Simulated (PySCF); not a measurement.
This PySCF input asks for the NMR shieldings of `InChI=1S/C6H14O/c1-4-5(2)6(3)7/h5-7H,4H2,1-3H3/t5-,6+/m1/s1`; the geometry comes from GFN2-xTB.

```python
import basis_set_exchange as bse
import numpy as np
from pyscf import gto, dft
from pyscf.prop import nmr

atoms = """
C    -2.225771   -0.970555    0.023276
C    -0.806186   -0.756776    0.537435
C    -0.131661    0.471593   -0.089848
C    -0.636742    1.757135    0.563263
C     1.409906    0.418015    0.029954
C     2.039093   -0.615773   -0.906700
O     1.832354    0.222750    1.361879
H    -2.225837   -1.084880   -1.058815
H    -2.652914   -1.869788    0.461999
H    -2.867897   -0.131862    0.278373
H    -0.832862   -0.638999    1.623518
H    -0.226966   -1.654920    0.308247
H    -0.373609    0.493711   -1.157642
H    -0.266421    2.627890    0.027256
H    -1.722646    1.795348    0.566484
H    -0.279664    1.810453    1.589279
H     1.803734    1.406166   -0.235123
H     1.781612   -0.395730   -1.938884
H     1.698522   -1.621399   -0.667886
H     3.121240   -0.588334   -0.801664
H     1.553795   -0.657100    1.639830
"""
names = dict.fromkeys(["C", "O", "H"], "pcSseg-1")
basis = {el: gto.basis.parse(bse.get_basis(n, elements=[el], fmt="nwchem")) for el, n in names.items()}
mol = gto.M(atom=atoms, basis=basis, charge=0, verbose=0)
mf = dft.RKS(mol, xc="PBE0")
mf.grids.level = 2
mf.grids.alignment = dft.numint.BLKSIZE   # the property module wants whole blocks of grid points
mf.conv_tol = 1e-9
mf.kernel()

calc = nmr.RKS(mf)   # GIAO
C = mf.mo_coeff
Co = C[:, mf.mo_occ > 0]
resp = mf.gen_response(singlet=True, hermi=2)
def vind(x):   # induced exchange potential for any number of trial vectors
    d = np.einsum("pi,xij,qj->xpq", C, 2 * x.reshape(-1, C.shape[1], Co.shape[1]), Co, optimize=True)
    return np.einsum("xpq,pi,qj->xij", resp(d - d.transpose(0, 2, 1)), C, Co, optimize=True).ravel()
mo1, _ = nmr.rhf.solve_mo1(calc, with_cphf=vind)
sigma = calc.kernel(mo1)
for i, s in enumerate(sigma):   # ppm
    w = np.linalg.eigvalsh((s + s.T) / 2)
    print("%2d %-2s iso %8.1f  s11 %8.1f  s22 %8.1f  s33 %8.1f" % (i, mol.atom_pure_symbol(i), w.mean(), *w))
```

Task: Give the expected output.

Result: 
```
 0 C  iso    171.7  s11    156.4  s22    170.8  s33    187.9
 1 C  iso    163.5  s11    154.3  s22    162.4  s33    173.7
 2 C  iso    141.3  s11    123.4  s22    143.7  s33    156.8
 3 C  iso    168.0  s11    149.3  s22    166.9  s33    187.7
 4 C  iso    111.4  s11     91.2  s22    109.1  s33    133.8
 5 C  iso    162.9  s11    138.2  s22    161.6  s33    188.8
 6 O  iso    288.8  s11    241.2  s22    294.3  s33    330.7
 7 H  iso     31.0  s11     26.5  s22     29.1  s33     37.5
 8 H  iso     30.5  s11     25.5  s22     27.6  s33     38.2
 9 H  iso     30.5  s11     25.3  s22     29.9  s33     36.2
10 H  iso     30.9  s11     26.5  s22     30.9  s33     35.4
11 H  iso     30.4  s11     24.4  s22     31.9  s33     35.0
12 H  iso     30.9  s11     27.9  s22     30.0  s33     34.7
13 H  iso     30.9  s11     26.3  s22     28.0  s33     38.2
14 H  iso     30.6  s11     24.8  s22     30.4  s33     36.5
15 H  iso     30.3  s11     26.1  s22     29.4  s33     35.4
16 H  iso     28.1  s11     25.5  s22     27.1  s33     31.7
17 H  iso     30.9  s11     26.4  s22     28.7  s33     37.6
18 H  iso     30.6  s11     26.4  s22     30.9  s33     34.3
19 H  iso     30.2  s11     26.2  s22     27.5  s33     37.0
20 H  iso     31.9  s11     23.3  s22     30.6  s33     41.8
```

These numbers come from an equivalent density-fitted implementation of the same equations, which agrees with the script to about 0.01 ppm for H and up to a few tenths of a ppm for heavy atoms, so last digits may differ.

Task: Turn these shieldings into chemical shifts. Chemical shifts δ = σref − σ; TMS for 13C (σref 186.93), 1H (σref 31.72); 17O (σref 336.08) against H2O, all at this level.

Result: Averaging equivalent atoms: C 4: 75.6; C 2: 45.6; C 5: 24.0; C 1: 23.5; C 3: 19.0; C 0: 15.2; O 6: 47.3; H 16: 3.59; H 11: 1.30; H 17/18/19: 1.15; H 13/14/15: 1.14; H 7/8/9: 1.06; H 12: 0.84; H 10: 0.77; H 20: -0.16 ppm. Experimental scales use liquid or dissolved standards, which lie at an offset from isolated H2O (liquid H2O: subtract about 36 ppm).

Size and cost of the density-fitted run: 189 basis functions, 58 s wall time on 1 thread of an Arm Neoverse N1, shared host; peak memory 0.85 GiB.
